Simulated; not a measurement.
All-electron atom: the berkelium ion Bk+ in [Rn] 5f9 7s1.

Calculated with a radial shooting solver on a logarithmic mesh with Libxc functionals: Dirac Kohn-Sham, PBE, spin-unpolarised, spherical densities, point nucleus; open shells fill j = l - 1/2 first.

Energy parts (hartree):
part                       energy
total                 -32228.9941
kinetic                40875.2275
electron-nucleus      -84479.6459
Hartree                11904.5408
exchange-correlation    -529.1164

Orbitals (lengths in bohr, moments of r in powers of bohr; <r^-3> diverges for s and p1/2; r(max) is where P^2 peaks; r(90%) holds 90 % of the orbital's charge):
orbital,occ.,eigenvalue (hartree),<r^-3>,r(max),r(90%),<r>
1s1/2,2,-4851.491,-,0.007332,0.0234,0.01257
2s1/2,2,-924.8134,-,0.04463,0.0826,0.05193
2p1/2,2,-892.8213,-,0.03137,0.0712,0.04175
2p3/2,4,-708.9800,42900,0.04098,0.0857,0.05270
3s1/2,2,-237.4690,-,0.1264,0.201,0.1356
3p1/2,2,-223.0092,-,0.1167,0.193,0.1270
3p3/2,4,-180.0540,10890,0.1356,0.220,0.1467
3d3/2,4,-157.8161,1949,0.1039,0.196,0.1261
3d5/2,6,-149.3891,1452,0.1088,0.203,0.1317
4s1/2,2,-62.47445,-,0.2806,0.420,0.2933
4p1/2,2,-55.87427,-,0.2762,0.422,0.2909
4p3/2,4,-44.37803,2960,0.3123,0.474,0.3288
4d3/2,4,-34.07932,502.9,0.2993,0.478,0.3234
4d5/2,6,-32.00919,363.8,0.3094,0.494,0.3344
4f5/2,6,-18.44490,92.79,0.2599,0.491,0.3190
4f7/2,8,-17.88174,86.21,0.2643,0.499,0.3243
5s1/2,2,-14.32045,-,0.5750,0.848,0.6015
5p1/2,2,-11.66250,-,0.5887,0.884,0.6220
5p3/2,4,-8.77421,739.6,0.6618,0.999,0.7024
5d3/2,4,-4.91928,106.3,0.7054,1.13,0.7746
5d5/2,6,-4.49045,75.52,0.7286,1.17,0.8026
6s1/2,2,-2.22415,-,1.214,1.90,1.332
6p1/2,2,-1.45085,-,1.322,2.16,1.492
6p3/2,4,-1.00676,105.4,1.535,2.57,1.763
5f5/2,6,-0.38702,9.311,0.8906,1.99,1.223
7s1/2,1,-0.33958,-,3.160,5.27,3.632
5f7/2,3,-0.33385,8.287,0.9096,2.10,1.274
6d3/2,0,-0.25338,5.575,2.208,4.64,2.941
6d5/2,0,-0.23215,3.598,2.355,4.95,3.140
7p1/2,0,-0.21613,-,3.913,6.63,4.539
7p3/2,0,-0.17928,9.336,4.585,7.57,5.228

The highest occupied level is 5f7/2 at -9.085 eV. Summed over all electrons, <r^2> = 70.54 bohr^2, which gives a Langevin (diamagnetic) susceptibility term of -55.9 x 10^-6 cm^3/mol. The density falls to 0.001 e/bohr^3 at r = 4.46 bohr.

Run time: the calculation behind this needed 0.27 s of wall time on one thread (processor not recorded).
